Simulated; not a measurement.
Reaction (formal exchange of groups at the Si–N bond): `CN[SiH2]F` + `NC[SiH](N)F` → `N[SiH](F)[SiH2]F` + `CNCN`

Calculated with an electronic-structure code (gas phase, PBE0-D4/def2-TZVP geometries, no zero-point term in ΔE). CCSD(T)/CBS is the MP2 limit (def2-TZVPP, def2-QZVPP) plus CCSD(T) − MP2 in def2-TZVPP, frozen cores. Functionals use def2-TZVPP. One conformer a species, not always the lowest.

CCSD(T)/CBS gives +1.41 eV.

(1) Another level gave +1.35 eV. Which?
A. r2SCAN/def2-TZVPP
B. PBE0/def2-TZVPP
C. HF/def2-TZVPP
D. PBE/def2-TZVPP

Largest T1 diagnostic among the species: 0.012.

## Answers

(1) A. r2SCAN 1.35, HF/def2-TZVPP 1.44, PBE 1.18, PBE0 1.26 eV.

From PBE to PBE0 (25 % exact exchange), in def2-TZVPP and without D4, ΔE moves by +0.08 eV.

CCSD(T)/CBS has its own doubt, a few kJ/mol and more with outer-core shells, so smaller differences from it don't rank the levels.

Wall times of runs on species here: PBE0-D4/def2-TZVP vibrational analysis (3 runs), 2.9 to 3.4 min each. They ran on 2 to 4 threads of various AMD EPYC, Arm Neoverse and Intel Xeon processors. Shared hosts; development build.
